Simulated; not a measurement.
Relaxation of (Me2Ga-mu-NH2)3 (C6H24Ga3N3) with RKS PBE-D4/def2-SVP.

```sh
$ dft run in.yaml --threads 2 --pin off --events-out ev --progress --plain --max-ram 32768MiB --backend cuda --devices 0, --max-vram 18GiB
```

```yaml
crystal:
  periodic: [false, false, false]
  atoms:
    - {symbol: Ga, position_ang: [1.028480, 0.435190, 1.764320]}
    - {symbol: C, position_ang: [2.531770, -0.834810, 2.250630]}
    - {symbol: C, position_ang: [0.397390, 2.078090, 2.770610]}
    - {symbol: N, position_ang: [-0.626050, -0.706190, 1.428680]}
    - {symbol: Ga, position_ang: [-0.942550, -1.867410, -0.210460]}
    - {symbol: C, position_ang: [0.683000, -3.008260, -0.593950]}
    - {symbol: C, position_ang: [-2.876230, -2.474610, -0.023090]}
    - {symbol: N, position_ang: [-0.977890, -0.397450, -1.636370]}
    - {symbol: Ga, position_ang: [-0.075810, 1.438000, -1.533880]}
    - {symbol: C, position_ang: [0.951230, 1.626240, -3.280780]}
    - {symbol: C, position_ang: [-1.446480, 2.704200, -0.752160]}
    - {symbol: N, position_ang: [1.363580, 1.014980, -0.159780]}
    - {symbol: H, position_ang: [3.515840, -0.360410, 2.176260]}
    - {symbol: H, position_ang: [2.430330, -1.186870, 3.281060]}
    - {symbol: H, position_ang: [2.536090, -1.717250, 1.604600]}
    - {symbol: H, position_ang: [1.242930, 2.699100, 3.080660]}
    - {symbol: H, position_ang: [-0.155830, 1.822670, 3.681060]}
    - {symbol: H, position_ang: [-0.252470, 2.699960, 2.147550]}
    - {symbol: H, position_ang: [-1.412930, -0.051080, 1.438000]}
    - {symbol: H, position_ang: [-0.763310, -1.295800, 2.254040]}
    - {symbol: H, position_ang: [0.516300, -3.664960, -1.454210]}
    - {symbol: H, position_ang: [0.927140, -3.652610, 0.255960]}
    - {symbol: H, position_ang: [1.564500, -2.397660, -0.809760]}
    - {symbol: H, position_ang: [-3.229240, -2.985540, -0.922900]}
    - {symbol: H, position_ang: [-3.556480, -1.635880, 0.162060]}
    - {symbol: H, position_ang: [-2.999830, -3.180420, 0.803430]}
    - {symbol: H, position_ang: [-1.965760, -0.206560, -1.823090]}
    - {symbol: H, position_ang: [-0.630170, -0.838990, -2.491530]}
    - {symbol: H, position_ang: [1.592990, 2.512090, -3.280460]}
    - {symbol: H, position_ang: [0.279100, 1.729840, -4.136840]}
    - {symbol: H, position_ang: [1.593410, 0.760070, -3.475200]}
    - {symbol: H, position_ang: [-1.953160, 2.266930, 0.113190]}
    - {symbol: H, position_ang: [-0.985920, 3.641700, -0.426610]}
    - {symbol: H, position_ang: [-2.213970, 2.965470, -1.488330]}
    - {symbol: H, position_ang: [2.004250, 1.812730, -0.131670]}
    - {symbol: H, position_ang: [1.905750, 0.255510, -0.581040]}
basis:
  gaussian: {orbitals: def2-SVP}
hamiltonian: {xc: pbe, dispersion: d4}
scf: {lower_state_search: "off"}
output: {orbitals: {seedname: orbitals}}
relax: {f_tol: 0.03, max_steps: 70}
```

It took 22 s on 2 threads of AMD EPYC 7R13 on a shared host and a share (18 GiB) of an NVIDIA H100 80GB HBM3, peak host memory 1 GiB.

Positions (Å) and forces (eV/Å) at steps 1, 2, 3, 4, 5, 6, 7 of 8:

```xyz
36
step=1 energy=-168156.8972 eV
Ga    1.028    0.435    1.764    0.035    0.015    0.061
C     2.532   -0.835    2.251   -0.616    0.586   -0.101
C     0.397    2.078    2.771    0.345   -0.683   -0.341
N    -0.626   -0.706    1.429    0.309    0.060   -0.270
Ga   -0.943   -1.867   -0.210   -0.045   -0.041   -0.017
C     0.683   -3.008   -0.594   -0.753    0.406    0.158
C    -2.876   -2.475   -0.023    0.855    0.149   -0.112
N    -0.978   -0.397   -1.636    0.201    0.073    0.326
Ga   -0.076    1.438   -1.534    0.003    0.028   -0.052
C     0.951    1.626   -3.281   -0.506    0.014    0.715
C    -1.446    2.704   -0.752    0.593   -0.482   -0.416
N     1.364    1.015   -0.160   -0.376   -0.087    0.156
H     3.516   -0.360    2.176    0.406    0.273   -0.064
H     2.430   -1.187    3.281   -0.078   -0.163    0.521
H     2.536   -1.717    1.605   -0.058   -0.383   -0.367
H     1.243    2.699    3.081    0.433    0.287    0.136
H    -0.156    1.823    3.681   -0.234   -0.186    0.369
H    -0.252    2.700    2.148   -0.313    0.222   -0.343
H    -1.413   -0.051    1.438   -0.294    0.141    0.120
H    -0.763   -1.296    2.254   -0.098   -0.147    0.250
H     0.516   -3.665   -1.454   -0.117   -0.261   -0.392
H     0.927   -3.653    0.256    0.099   -0.258    0.423
H     1.565   -2.398   -0.810    0.395    0.343   -0.078
H    -3.229   -2.986   -0.923   -0.136   -0.249   -0.492
H    -3.556   -1.636    0.162   -0.218    0.445    0.085
H    -3.000   -3.180    0.803   -0.008   -0.333    0.431
H    -1.966   -0.207   -1.823   -0.308    0.014   -0.117
H    -0.630   -0.839   -2.492    0.051   -0.114   -0.305
H     1.593    2.512   -3.280    0.310    0.441    0.062
H     0.279    1.730   -4.137   -0.389    0.042   -0.410
H     1.593    0.760   -3.475    0.261   -0.431    0.009
H    -1.953    2.267    0.113   -0.194   -0.251    0.418
H    -0.986    3.642   -0.427    0.255    0.406    0.166
H    -2.214    2.965   -1.488   -0.321    0.075   -0.355
H     2.004    1.813   -0.132    0.228    0.203   -0.028
H     1.906    0.256   -0.581    0.283   -0.154   -0.145
36
step=2 energy=-168157.0606 eV
Ga    1.015    0.430    1.742    0.063    0.026    0.110
C     2.498   -0.813    2.264   -0.265    0.149   -0.062
C     0.430    2.055    2.758    0.106   -0.201   -0.190
N    -0.660   -0.689    1.450    0.044    0.112   -0.150
Ga   -0.957   -1.828   -0.207   -0.068   -0.114   -0.069
C     0.648   -2.965   -0.570   -0.223    0.200    0.098
C    -2.848   -2.492   -0.042    0.312    0.083   -0.034
N    -0.999   -0.407   -1.673    0.101    0.038    0.173
Ga   -0.058    1.401   -1.531   -0.044    0.068   -0.123
C     0.917    1.642   -3.272   -0.173   -0.019    0.275
C    -1.398    2.667   -0.757    0.235   -0.198   -0.073
N     1.402    0.998   -0.174   -0.126   -0.142    0.009
H     3.482   -0.312    2.201    0.098    0.055   -0.013
H     2.381   -1.182    3.300   -0.013   -0.046    0.109
H     2.511   -1.689    1.590    0.049   -0.122   -0.060
H     1.285    2.697    3.041    0.079    0.066    0.021
H    -0.097    1.777    3.690   -0.048   -0.029    0.079
H    -0.260    2.658    2.138   -0.085    0.093   -0.017
H    -1.467   -0.049    1.509   -0.029   -0.012    0.070
H    -0.764   -1.306    2.267   -0.021   -0.029    0.030
H     0.481   -3.627   -1.439   -0.019   -0.059   -0.095
H     0.888   -3.607    0.297    0.050   -0.069    0.094
H     1.533   -2.338   -0.780    0.146    0.043   -0.029
H    -3.186   -3.015   -0.956   -0.033   -0.052   -0.109
H    -3.532   -1.641    0.135   -0.126    0.075    0.025
H    -2.961   -3.197    0.802   -0.019   -0.072    0.101
H    -1.990   -0.211   -1.868   -0.063    0.026   -0.040
H    -0.652   -0.856   -2.531    0.004   -0.050   -0.060
H     1.564    2.538   -3.257    0.083    0.096    0.001
H     0.223    1.751   -4.127   -0.086    0.005   -0.092
H     1.561    0.763   -3.468    0.100   -0.090   -0.068
H    -1.898    2.219    0.121   -0.089   -0.015    0.124
H    -0.920    3.608   -0.429    0.041    0.107    0.056
H    -2.175    2.929   -1.498   -0.080    0.016   -0.077
H     2.013    1.825   -0.131    0.030    0.033   -0.015
H     1.993    0.265   -0.595    0.070    0.028    0.003
36
step=3 energy=-168157.0850 eV
Ga    0.999    0.424    1.715   -0.126   -0.053   -0.217
C     2.412   -0.863    2.261    0.132   -0.099    0.072
C     0.461    2.082    2.669   -0.026    0.145    0.103
N    -0.713   -0.644    1.431    0.123   -0.206    0.117
Ga   -0.968   -1.820   -0.210    0.095    0.225    0.079
C     0.678   -2.897   -0.492    0.083   -0.106   -0.093
C    -2.821   -2.533   -0.073   -0.130   -0.082   -0.013
N    -1.001   -0.409   -1.680   -0.037   -0.018   -0.069
Ga   -0.053    1.389   -1.539    0.063   -0.158    0.192
C     0.869    1.676   -3.279    0.039    0.041   -0.142
C    -1.336    2.636   -0.674   -0.142    0.087   -0.011
N     1.422    0.943   -0.209   -0.010    0.252    0.077
H     3.410   -0.377    2.240   -0.017    0.001    0.011
H     2.264   -1.242    3.294   -0.014    0.008   -0.014
H     2.461   -1.746    1.586   -0.052    0.095    0.043
H     1.328    2.734    2.908   -0.004   -0.015   -0.017
H    -0.025    1.834    3.637    0.020   -0.002   -0.008
H    -0.263    2.690    2.084    0.079   -0.086    0.013
H    -1.522   -0.020    1.528   -0.117    0.128   -0.030
H    -0.796   -1.274    2.247    0.020    0.049   -0.089
H     0.541   -3.576   -1.360    0.015   -0.018    0.017
H     0.913   -3.538    0.384   -0.022    0.035   -0.013
H     1.581   -2.282   -0.701   -0.096    0.017    0.040
H    -3.132   -3.075   -0.991    0.023   -0.008    0.009
H    -3.556   -1.716    0.089    0.021    0.015   -0.006
H    -2.935   -3.241    0.775    0.030   -0.001   -0.017
H    -1.992   -0.205   -1.886    0.043   -0.013   -0.006
H    -0.656   -0.869   -2.537   -0.029    0.019    0.032
H     1.516    2.578   -3.266   -0.030    0.003    0.017
H     0.154    1.801   -4.119   -0.005    0.014    0.019
H     1.524    0.814   -3.533   -0.014   -0.011    0.020
H    -1.846    2.202    0.214    0.085   -0.023   -0.056
H    -0.847    3.577   -0.344    0.007   -0.041   -0.010
H    -2.130    2.922   -1.396    0.003    0.025    0.013
H     2.016    1.787   -0.154   -0.074   -0.074   -0.004
H     2.045    0.238   -0.621    0.062   -0.148   -0.062
36
step=4 energy=-168157.1046 eV
Ga    0.996    0.422    1.710   -0.022   -0.008   -0.032
C     2.386   -0.872    2.310    0.008   -0.005    0.008
C     0.514    2.101    2.667    0.001    0.008    0.009
N    -0.727   -0.622    1.419    0.041    0.006    0.011
Ga   -0.959   -1.799   -0.219   -0.065   -0.078    0.055
C     0.688   -2.883   -0.498   -0.004   -0.014   -0.011
C    -2.805   -2.556   -0.094    0.020    0.013   -0.001
N    -1.009   -0.414   -1.696   -0.039   -0.016   -0.066
Ga   -0.061    1.368   -1.527    0.060    0.080   -0.058
C     0.839    1.693   -3.283   -0.008   -0.007    0.020
C    -1.343    2.623   -0.663   -0.012    0.008   -0.014
N     1.423    0.917   -0.217   -0.003    0.006    0.038
H     3.388   -0.393    2.319    0.001    0.002    0.010
H     2.194   -1.241    3.339   -0.008    0.002    0.001
H     2.440   -1.753    1.640   -0.001   -0.004    0.007
H     1.401    2.739    2.860    0.006   -0.001   -0.006
H     0.059    1.872    3.654    0.008    0.002    0.007
H    -0.218    2.703    2.092    0.005    0.005    0.002
H    -1.527    0.025    1.483   -0.003   -0.001   -0.002
H    -0.840   -1.242    2.236   -0.011    0.014   -0.007
H     0.556   -3.586   -1.347    0.003    0.010    0.004
H     0.929   -3.494    0.396    0.003    0.009    0.003
H     1.575   -2.255   -0.718    0.007    0.001    0.003
H    -3.087   -3.113   -1.011    0.008   -0.005   -0.001
H    -3.556   -1.750    0.052   -0.005   -0.014   -0.002
H    -2.906   -3.258    0.760    0.002   -0.004   -0.002
H    -1.998   -0.210   -1.905   -0.012    0.008    0.018
H    -0.665   -0.874   -2.552    0.023   -0.004    0.000
H     1.480    2.598   -3.256   -0.004    0.004    0.000
H     0.106    1.835   -4.104   -0.005    0.006    0.005
H     1.489    0.835   -3.560   -0.001    0.011   -0.010
H    -1.852    2.169    0.212    0.000    0.002    0.006
H    -0.835    3.544   -0.309    0.003   -0.007    0.007
H    -2.128    2.939   -1.381    0.004   -0.007    0.008
H     2.034    1.747   -0.182    0.000   -0.013   -0.005
H     2.020    0.184   -0.628   -0.001   -0.006   -0.005
36
step=5 energy=-168157.1103 eV
Ga    0.990    0.420    1.701    0.016    0.004    0.029
C     2.354   -0.884    2.347    0.012    0.003   -0.006
C     0.559    2.118    2.654   -0.011   -0.002    0.020
N    -0.743   -0.605    1.409   -0.013    0.033    0.000
Ga   -0.969   -1.797   -0.219   -0.016   -0.077    0.015
C     0.691   -2.865   -0.486   -0.005   -0.021    0.000
C    -2.799   -2.594   -0.107   -0.009    0.047   -0.003
N    -1.013   -0.416   -1.705   -0.031   -0.013   -0.050
Ga   -0.056    1.365   -1.535    0.004    0.073   -0.037
C     0.817    1.725   -3.297    0.013   -0.044    0.010
C    -1.333    2.611   -0.650    0.000    0.017   -0.009
N     1.426    0.894   -0.229    0.017   -0.028    0.001
H     3.360   -0.414    2.385   -0.024   -0.006    0.007
H     2.125   -1.245    3.372   -0.006    0.014   -0.024
H     2.422   -1.770    1.684    0.006   -0.013    0.007
H     1.464    2.744    2.807   -0.023   -0.026   -0.014
H     0.136    1.908    3.660    0.024    0.005   -0.032
H    -0.183    2.724    2.097    0.001    0.017    0.006
H    -1.536    0.054    1.455    0.017   -0.019    0.001
H    -0.873   -1.214    2.231   -0.008    0.012    0.006
H     0.572   -3.578   -1.329    0.001    0.016    0.010
H     0.936   -3.463    0.416    0.002    0.005   -0.004
H     1.573   -2.229   -0.708    0.009    0.000   -0.001
H    -3.054   -3.166   -1.025    0.015    0.010    0.013
H    -3.575   -1.808    0.024    0.018   -0.037   -0.005
H    -2.890   -3.294    0.749    0.005    0.001   -0.001
H    -2.001   -0.209   -1.916   -0.008    0.015    0.009
H    -0.669   -0.880   -2.558    0.015   -0.013    0.002
H     1.453    2.634   -3.262   -0.004    0.000    0.005
H     0.068    1.882   -4.101    0.003   -0.002    0.020
H     1.467    0.877   -3.606   -0.019    0.034   -0.001
H    -1.840    2.149    0.222   -0.005    0.002    0.006
H    -0.819    3.524   -0.285   -0.004   -0.006    0.002
H    -2.121    2.942   -1.359    0.011   -0.012    0.010
H     2.052    1.713   -0.201    0.010   -0.007    0.001
H     2.008    0.146   -0.636   -0.014    0.017    0.007
36
step=6 energy=-168157.1131 eV
Ga    0.984    0.417    1.691    0.027    0.013    0.048
C     2.321   -0.899    2.371    0.011    0.013    0.024
C     0.594    2.133    2.632    0.020    0.003    0.054
N    -0.762   -0.583    1.397   -0.031    0.026    0.008
Ga   -0.966   -1.797   -0.220   -0.024   -0.035   -0.005
C     0.703   -2.856   -0.474   -0.004    0.002    0.006
C    -2.783   -2.621   -0.116   -0.035    0.028   -0.018
N    -1.018   -0.419   -1.715   -0.002    0.000   -0.004
Ga   -0.058    1.365   -1.533    0.001    0.026   -0.033
C     0.796    1.752   -3.297    0.011   -0.037   -0.021
C    -1.328    2.608   -0.631    0.007    0.000    0.000
N     1.429    0.867   -0.241    0.030   -0.029   -0.014
H     3.329   -0.437    2.444   -0.047   -0.013    0.002
H     2.053   -1.252    3.391    0.011    0.015   -0.051
H     2.404   -1.790    1.717   -0.002   -0.003    0.006
H     1.514    2.748    2.743   -0.065   -0.039   -0.011
H     0.207    1.943    3.658    0.035    0.009   -0.073
H    -0.159    2.745    2.095    0.011    0.004    0.005
H    -1.546    0.089    1.415    0.040   -0.040   -0.004
H    -0.916   -1.174    2.228   -0.003    0.017   -0.012
H     0.594   -3.574   -1.314   -0.005    0.017    0.008
H     0.947   -3.447    0.432   -0.004    0.005   -0.006
H     1.582   -2.216   -0.693    0.011   -0.006   -0.005
H    -3.012   -3.208   -1.031    0.008    0.019    0.027
H    -3.582   -1.856    0.000    0.046   -0.042   -0.006
H    -2.864   -3.318    0.745   -0.001    0.001    0.002
H    -2.005   -0.210   -1.927   -0.002   -0.002    0.009
H    -0.671   -0.885   -2.566    0.008    0.004    0.001
H     1.428    2.664   -3.252    0.001   -0.001    0.002
H     0.032    1.925   -4.085    0.018   -0.006    0.020
H     1.445    0.915   -3.638   -0.035    0.043    0.019
H    -1.831    2.140    0.240   -0.010    0.006    0.005
H    -0.809    3.516   -0.260   -0.002   -0.008   -0.004
H    -2.119    2.947   -1.333    0.012   -0.014    0.006
H     2.078    1.668   -0.223   -0.004   -0.019    0.000
H     1.987    0.100   -0.648   -0.031    0.040    0.015
36
step=7 energy=-168157.1142 eV
Ga    0.985    0.418    1.692    0.009    0.002    0.015
C     2.311   -0.904    2.378    0.006    0.011    0.023
C     0.604    2.138    2.625    0.019    0.004    0.036
N    -0.764   -0.575    1.390   -0.037    0.011    0.018
Ga   -0.966   -1.798   -0.220    0.006   -0.004   -0.005
C     0.706   -2.852   -0.474   -0.004    0.002    0.008
C    -2.778   -2.631   -0.113   -0.017    0.013   -0.015
N    -1.017   -0.419   -1.715   -0.001   -0.001    0.000
Ga   -0.058    1.367   -1.533   -0.007    0.002   -0.001
C     0.794    1.764   -3.295    0.001   -0.018   -0.012
C    -1.330    2.604   -0.627    0.010    0.000    0.002
N     1.428    0.857   -0.244    0.034   -0.009   -0.018
H     3.318   -0.444    2.464   -0.026   -0.011    0.000
H     2.031   -1.257    3.394    0.010    0.008   -0.033
H     2.399   -1.794    1.724   -0.001    0.000    0.002
H     1.526    2.752    2.720   -0.043   -0.023   -0.007
H     0.233    1.954    3.656    0.019    0.007   -0.046
H    -0.155    2.748    2.095    0.006    0.000    0.003
H    -1.543    0.102    1.395    0.028   -0.026    0.000
H    -0.932   -1.157    2.226   -0.003    0.013   -0.013
H     0.597   -3.566   -1.317    0.000    0.004    0.002
H     0.948   -3.446    0.431    0.000   -0.001   -0.005
H     1.586   -2.212   -0.690    0.005   -0.004   -0.003
H    -3.002   -3.223   -1.026    0.004    0.012    0.017
H    -3.580   -1.870   -0.002    0.021   -0.021   -0.002
H    -2.856   -3.324    0.750    0.000    0.003    0.001
H    -2.004   -0.211   -1.927   -0.001    0.000   -0.002
H    -0.669   -0.884   -2.566    0.000   -0.001   -0.002
H     1.425    2.675   -3.245    0.001   -0.002    0.002
H     0.028    1.942   -4.080    0.012   -0.004    0.012
H     1.441    0.930   -3.642   -0.015    0.021    0.008
H    -1.831    2.137    0.246   -0.006    0.004    0.002
H    -0.812    3.513   -0.258   -0.005   -0.001   -0.002
H    -2.122    2.940   -1.328    0.002   -0.004    0.002
H     2.090    1.648   -0.231   -0.006   -0.017   -0.003
H     1.971    0.080   -0.651   -0.020    0.029    0.014
```
